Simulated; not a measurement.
Reactions of C2H7NSSi, SMILES `[SiH3]N1CSC1`.

Gas-phase electronic energies from the program, PBE0-D4/def2-TZVP geometries. CBS: MP2 limit from def2 TZ/QZ plus the TZ coupled-cluster correction, frozen cores. This one scheme is used for every species. Functionals use def2-TZVPP. def2 core potentials past Kr. For Cd, In, Sn outer-core shells are correlated without core-valence functions, which leaves a few kJ/mol of doubt a bond. One conformer a species, not always the lowest.

```tsv
reaction	CCSD(T)/CBS(def2) (kJ/mol)
`[SiH3]N1CSC1` + `[OH][Sn]([F])([F])[F]` → `[F][Sn]([F])([F])[O][SiH3]` + `C1NCS1`	-54
`[SiH3]N1CSC1` + `[OH][InH2]` → `[SiH3][O][InH2]` + `C1NCS1`	?
`[SiH3]N1CSC1` + `[OH][In]([F])[SH]` → `[F][In]([SH])[O][SiH3]` + `C1NCS1`	-56
`[SiH3]N1CSC1` + `O[SiH](O)[SiH3]` → `O[SiH]([SiH3])O[SiH3]` + `C1NCS1`	-57
`[SiH3]N1CSC1` + `[NH2][Cd][OH]` → `[NH2][Cd][O][SiH3]` + `C1NCS1`	?
`[SiH3]N1CSC1` + `[OH][In]([Cl])[Cl]` → `[SiH3][O][In]([Cl])[Cl]` + `C1NCS1`	-56
`[SiH3]N1CSC1` + `CN[SiH](C)S` → `C[SiH](S)N[SiH3]` + `CN1CSC1`	-43
```

Fill in the missing values. (Estimate.)

The calculation gave: `[SiH3]N1CSC1` + `[OH][InH2]` → `[SiH3][O][InH2]` + `C1NCS1`: -62.7 kJ/mol; `[SiH3]N1CSC1` + `[NH2][Cd][OH]` → `[NH2][Cd][O][SiH3]` + `C1NCS1`: -63.8 kJ/mol.

Largest T1 diagnostic: 0.017, for `[OH][InH2]`.

Wall times of runs on species here: PBE0-D4/def2-TZVP vibrational analysis (13 runs), 24 s to 4.4 min each. They ran on 2 to 8 threads of various AMD EPYC, Arm Neoverse and Intel Xeon processors (where recorded), plus one NVIDIA H100 GPU for 2 of the runs. Some shared hosts and GPUs; development build.
